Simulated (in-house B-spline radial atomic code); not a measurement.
Configurations of neutral protactinium, with energies counted from [Rn] 5f2 6d1 7s2. Level of theory: Dirac-Hartree-Fock, average of configuration, Fermi nucleus of rms radius 5.69952 fm; calculated with an all-electron radial atomic-structure program (B-spline basis). Energies include first-order Breit, QED and recoil terms.

Occupations are held fixed; configurations that lie above the ionisation limit could autoionise.

```
                         configuration  E - E(ref) (eV)  highest orbital  its <r> (bohr)
                  [Rn] 5f1 6d1 7s2 7p1           1.1393            7p3/2           5.792
                  [Rn] 5f1 6d1 7s2 9s1           3.7988            9s1/2            20.1
                  [Rn] 5f2 6d1 6g1 7s1           4.7688            6g7/2           43.99
[Xe] 4f14 5d10 5f2 6s2 6p5 6d1 7s2 8s1           24.925            8s1/2           10.63
```

(1) Order these further configurations by energy, lowest first.
A. [Xe] 4f14 5d10 5f2 6s2 6p5 6d1 7s2 11s1
B. [Rn] 5f1 6d1 7s2 7g1
C. [Rn] 5f3 7s2
D. [Rn] 5f2 6d1 7s1 7g1

Answers

(1) C (2.7591 eV), B (4.5523 eV), D (4.8691 eV), A (26.506 eV).

Cost: 9 timed runs behind this needed 2.2 to 13 s of wall time each (median 7.2 s), on one thread (processor not recorded).
